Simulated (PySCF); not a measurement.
## MP for M along the sixth-period p block

CCSD(T) with triple-zeta basis sets in PySCF, for the lowest determinant that a PBE0 search found; no spin–orbit coupling. De refers to high-spin ground-configuration atoms.

| M | basis | reference, frozen orbitals | state (unpaired electrons) | Re (Å) | ωe (cm⁻¹) | De (eV) |
| --- | --- | --- | --- | --- | --- | --- |
| Tl | x2c-TZVPPall | UHF, 39 | triplet (π ↑↑) | 2.726 | 230 | 1.58 |
| Bi | def2-TZVPP | RHF, 9 | singlet (closed shell) | 2.303 | 446 | 2.94 |
| At | x2c-TZVPPall | UHF, 39 | triplet (π ↑↑) | 2.490 | 336 | 1.98 |

The shortest bond is that of BiP (2.303 Å), the longest that of TlP (2.726 Å). BiP is bound most strongly (2.94 eV) and TlP least (1.58 eV).

The rows differ in basis set, which adds steps of its own.

Relativity is treated differently too: Tl spin-free X2C; Bi scalar-relativistic core potentials; At spin-free X2C.

The state changes along the series, so neighbouring rows are not always alike in their bonding.

Correlated steps freeze the inner cores (9 to 39 orbitals); shallow outer-core shells are correlated. Spin–orbit coupling is left out, which matters for elements this heavy, above all for dissociation energies. Where the molecule has an RHF reference, its open-shell atoms are computed with UHF. States were picked by a PBE0 search and need not be the measured ground states.
